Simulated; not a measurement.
`C[SiH](F)[SiH2]O` + H–F → `C[SiH](F)F` + silanol at 298.15 K and 1 bar (cleavage of the Si–Si bond).

Program: an electronic-structure code. Geometries: PBE0-D4/def2-TZVP. ΔE: electronic, gas phase. CCSD(T)/CBS is the MP2 limit (def2-TZVPP, def2-QZVPP) plus CCSD(T) − MP2 in def2-TZVPP, frozen cores. This one scheme is used for every species. Each species was taken in one conformer, which may not be the lowest.

```tsv
species	CCSD(T)/CBS energy (Eh)	H − E (kJ/mol)	S (J/(mol·K))
`C[SiH](F)[SiH2]O`	-795.50494	234.7	382.7
H–F	-100.39570	33.5	173.6
`C[SiH](F)F`	-529.27654	151.6	306.4
`O[SiH3]`	-366.69042	113.5	257.8
```

H − E and S are ideal-gas, rigid-rotor, harmonic terms from PBE0-D4/def2-TZVP, for one conformer and one mirror image of each species. 1 Eh = 2625.50 kJ/mol, R = 8.31446 J/(mol·K).

Q: By hand: ΔE, ΔH, ΔS and ΔG.

A: ΔE = (-529.27654) + (-366.69042) − (-795.50494) − (-100.39570) = -0.06632 Eh = -174.1 kJ/mol. Δ(H − E) = 151.6 + 113.5 − 234.7 − 33.5 = -3.1, so ΔH = -177.2 kJ/mol. ΔS = 306.4 + 257.8 − 382.7 − 173.6 = 7.9 J/(mol·K). ΔG = -177.2 − 298.15 × (7.9)/1000 = -179.6 kJ/mol.

Q: By hand: the equilibrium constant, and the temperature at which ΔG would vanish if ΔH and ΔS stayed fixed.

A: log₁₀ K = −ΔG/(RT ln 10) = 31.5. ΔH and −TΔS have one sign here, so there is no such temperature.

The number of gas molecules stays the same, so ΔS is small and ΔH decides. A doubt of 5 kJ/mol in ΔE shifts log₁₀ K by 0.9 here. Other conformers and mirror images would add mixing entropy, several J/(mol·K) or more a flexible species. Modes under 60 cm⁻¹, often nearly free rotors, make the harmonic entropy too high. These are equilibria of isolated gas molecules and say nothing of rates. Largest T1 diagnostic: 0.012 (customary marks: 0.02 for closed shells, 0.045 for open ones).

ΔS is within the doubt of such terms, so its sign, and with it that verdict, could turn.

Wall-clock times of runs on species here (2 to 12 atoms): CCSD(T)/def2-QZVPP single point, 0.75 s on 2 threads; CCSD(T)/def2-TZVPP single point (4 runs), 0.25 s to 7.3 min each on 2 to 4 threads, plus one NVIDIA H100 GPU for one of the runs; MP2/def2-QZVPP single point (3 runs), 4.3 to 74 s each on 2 to 4 threads; PBE0-D4/def2-TZVP vibrational analysis (4 runs), 1.2 s to 11 min each on 2 to 4 threads. The processor was AMD EPYC 7R13 (where recorded). Some hosts and some GPUs were shared with other jobs. The program was a development build.
